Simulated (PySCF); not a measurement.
Calculation: B3LYP-D3(BJ)/def2-TZVP // B3LYP-D3(BJ)/def2-SVP run with PySCF. All species are isolated molecules in the gas phase. One relaxed conformer stands for a flexible species; it need not be the lowest. B3LYP has the VWN-RPA correlation part, as in Gaussian. Excitations are Tamm–Dancoff values on a coarser integration grid. The basis has no diffuse functions, so Rydberg states are missing or too high.

Reference species (SMILES): `CO[SiH2]CC#N` (neutral, multiplicity 1).

```
Item                   Value
-------------------  -------
S1 excitation (TDA)  6.98 eV
HOMO–LUMO gap        8.15 eV
```

Changed species: `CO[SiH2]C[SiH2]C[SiH2]CC#N` (n = 3; the reference has n = 1).

### Question
Give the shifts of the S1 excitation (TDA) and HOMO–LUMO gap.

### Answer
the S1 excitation (TDA) falls by 0.18 eV, to 6.80 eV; the HOMO–LUMO gap drops by 0.48 eV, to 7.67 eV.
